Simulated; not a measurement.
`F[CH]1[SiH2][InH]1`. Charge 0, multiplicity 1. In takes the def2 core potential.

Cartesian coordinates in Å:
```
F 1.357 -0.924 -1.463
C 0.677 -0.605 -0.311
Si -1.152 -0.176 -0.239
In 0.540 1.131 1.083
H 0.904 -1.364 0.458
H -1.464 0.813 -1.313
H -2.262 -1.177 -0.191
H 1.400 2.302 1.976
```

Question: What are the harmonic wavenumbers in cm⁻¹ at PBE0-D4/def2-TZVP (finite differences of forces, unscaled)? (Estimate.)

Answer: The calculation gave: 153, 232, 278, 312, 339, 402, 429, 602, 659, 709, 849, 931, 1094, 1311, 1832, 2155, 2190, 2974.

Question: Is this a minimum?

Answer: Yes, all 18 modes are real.

Question: Give the ideal-gas thermochemistry at 298.15 K and 1 bar (rigid rotor, harmonic oscillator; point group C1, symmetry number 1).

Answer: Zero-point energy 104.4 kJ/mol; H(298) − E = 123.5 kJ/mol; entropy 338.8 J/(mol·K), of which translation 173.5, rotation 115.5, vibration 49.9; G(298) − E = 22.5 kJ/mol.

Question: And at 400, 500, 600, 800 and 1000 K?

Answer: 
| T (K) | H − E (kJ/mol) | S (J/mol/K) | G − E (kJ/mol) |
| --- | --- | --- | --- |
| 400 | 134.5 | 370.2 | -13.6 |
| 500 | 146.5 | 396.9 | -52.0 |
| 600 | 159.5 | 420.6 | -92.9 |
| 800 | 187.7 | 461.1 | -181.2 |
| 1000 | 218.0 | 494.9 | -276.9 |

Wall-clock times of runs on this molecule (8 atoms): PBE0-D4/def2-TZVP relaxation, 51 s; PBE0-D4/def2-TZVP vibrational analysis, 3.1 min. They ran on 2 threads of Arm Neoverse V1. The hosts were shared, so the times are rough. The program was a development build.
